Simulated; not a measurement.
Cost and result for the atomization energy of CHFO₂Si (`O=C1O[SiH]1F`) (6 atoms, 6 bonds).

Cartesian coordinates in Å:
```
O 1.0888 1.9504 -0.5393
C 0.4971 0.9798 -0.2395
O -0.8645 0.8280 0.0795
Si -0.1143 -0.6700 0.1666
F -0.5247 -1.7249 -0.9315
H -0.0823 -1.3633 1.4642
```

Charge 0, multiplicity 1. The geometry is a stationary point of PBE0-D4/def2-TZVP. Program: an electronic-structure code. All runs use 2 threads of an Arm Neoverse V1 on a shared host. Times are those of one run each, without the atoms' runs, and a repeat can differ threefold. Electronic energies, without spin–orbit coupling; frozen cores. CCSD(T)/CBS adds CCSD(T) − MP2 in def2-TZVPP to the MP2 limit, and its time is that of the two runs behind it. T1 = 0.017.

CCSD(T)/CBS is a level of theory with its own doubt, some kJ/mol a heavy atom from the limit and from the frozen cores, so smaller differences don't rank the functionals.

```tsv
level	functions	wall time
LDA (SPW92)/def2-TZVPP	180	1.1 s
BLYP-D4/def2-TZVPP	180	1.9 s
PBE-D4/def2-TZVPP (with forces)	180	2.3 s
PBE0-D4/def2-TZVPP	180	2.5 s
BHLYP-D4/def2-TZVPP	180	2.8 s
CCSD(T)/def2-SVP	79	3 s
CAM-B3LYP-D4/def2-TZVPP	180	3 s
r2SCANh-D4/def2-TZVPP	180	4.5 s
ωB97X-V/def2-TZVPP	180	8 s
ωB97M-V/def2-TZVPP (with forces)	180	10 s
MP2/def2-QZVPP	328	15 s
CCSD(T)/def2-TZVPP	180	71 s
CCSD(T)/CBS(def2)	–	85 s
```

What atomization energy does each give, and how far from CCSD(T)/CBS? (Best estimate.)

Computed: 
```
                           level  atomization (kcal/mol)  difference from CCSD(T)/CBS  per bond
          LDA (SPW92)/def2-TZVPP                   751.2                        124.9      20.8
              BLYP-D4/def2-TZVPP                   634.2                          7.9       1.3
 PBE-D4/def2-TZVPP (with forces)                   654.7                         28.4       4.7
              PBE0-D4/def2-TZVPP                   623.9                         -2.4      -0.4
             BHLYP-D4/def2-TZVPP                   582.0                        -44.3      -7.4
                CCSD(T)/def2-SVP                   573.0                        -53.3      -8.9
         CAM-B3LYP-D4/def2-TZVPP                   626.4                          0.1       0.0
           r2SCANh-D4/def2-TZVPP                   621.7                         -4.6      -0.8
              ωB97X-V/def2-TZVPP                   628.3                          2.0       0.3
ωB97M-V/def2-TZVPP (with forces)                   628.3                          2.0       0.3
                  MP2/def2-QZVPP                   651.9                         25.6       4.3
              CCSD(T)/def2-TZVPP                   604.2                        -22.1      -3.7
               CCSD(T)/CBS(def2)                   626.3                          0.0       0.0
```

From r2SCAN to r2SCAN0 (25 % exact exchange), in def2-TZVPP and without D4, the atomization energy moves by −26.7 kcal/mol: exact exchange takes away binding that semilocal exchange gives to molecules. Leaving LDA and LC-ωPBE aside and taking each functional with its dispersion term where it has one, the values spread over 72.7 kcal/mol, from BHLYP-D4 to PBE-D4. LDA lies +99.2 kcal/mol from PBE without D4, its usual overbinding. The D4 term adds +4.5 kcal/mol with B3LYP and +2.3 kcal/mol with PBE0; it sums over pairs of atoms, weighted by their polarisabilities, and B3LYP, whose exchange is more repulsive, gets the larger term.

B3LYP here is the variant with VWN-RPA as its local correlation; programs differ in this.
